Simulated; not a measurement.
Total energies of C₁₂H₈ClI (relaxed from a model of dibenziodolium chloride, whose bonding it doesn't keep) from the program at PBE0-D4/def2-TZVP, gas phase (1 Eh = 27.2114 eV = 2625.5 kJ/mol). The reference geometry is relaxed at r2SCAN-D4/def2-SVP.

```tsv
state	geometry	energy (Eh)
charge 0 singlet	reference	-1219.51805
charge 1 doublet	reference	-1219.21124
charge -1 doublet	reference	-1219.50409
charge -1 doublet	relaxed at r2SCAN-D4/def2-SVP	-1219.53711
free Cl atom (doublet)	–	-459.99739
free C atom (triplet)	–	-37.80537
free I atom (doublet)	–	-297.69312
free H atom (doublet)	–	-0.50104
```

In the def2 sets I takes a core potential; there is no spin–orbit coupling.

Work out the vertical ionisation energy to the doublet.

E(charge 1 doublet) − E(charge 0 singlet) = -1219.21124 − (-1219.51805) = 0.30681 Eh = 8.35 eV. For comparison, −ε of the highest occupied level is 6.80 eV at this level, 1.55 eV less.

Work out the vertical electron affinity, to the doublet.

E(charge 0 singlet) − E(charge -1 doublet) = -1219.51805 − (-1219.50409) = -0.01396 Eh = -0.38 eV; negative, so the extra electron isn't bound. The basis lacks diffuse functions, which makes affinities too small.

Give the fundamental gap IE − EA, the Mulliken electronegativity (IE + EA)/2 and the hardness (IE − EA)/2.

From the values in Eh: IE − EA = 0.30681 − (-0.01396) = 0.32077 Eh = 8.73 eV; (IE + EA)/2 = 3.98 eV; (IE − EA)/2 = 4.36 eV. The HOMO–LUMO gap of the same run is 5.91 eV, 2.82 eV smaller than the fundamental gap.

How much does the charge -1 doublet relax, and what is the adiabatic electron affinity?

Relaxation: -1219.50409 − (-1219.53711) = 0.03302 Eh = 0.90 eV. Adiabatic electron affinity: 0.01906 Eh = 0.52 eV, without zero-point energy. Bonds change on the way (1 lost, 0 formed), so the relaxed form is another species. 

What is the binding energy per atom against free atoms?

Atoms: 1 × (-459.99739) + 12 × (-37.80537) + 1 × (-297.69312) + 8 × (-0.50104) = -1215.36327 Eh. Binding: -1215.36327 − (-1219.51805) = 4.15478 Eh = 113.06 eV, or 5.14 eV for each of 22 atoms (no zero-point energy, no counterpoise term).

At PBE0-D4/def2-TZVP the highest occupied level of the charge -1 doublet lies above zero (up to 1.73 eV). By energy differences it is unbound by 0.38 eV (vertical, against the charge 0 singlet, at PBE0-D4/def2-TZVP) and held by the finite basis.

Cost: 4 timed runs behind this (PBE0-D4/def2-TZVP single point; inputs of 22 atoms) took 35 s to 4.9 min of wall time each, on 4 threads of Arm Neoverse V1. Launch command: `dft run in.yaml --threads 4 --pin off --events-out ev --progress --plain --max-ram 9574MiB`. The hosts were shared with other jobs. The program was a development build.
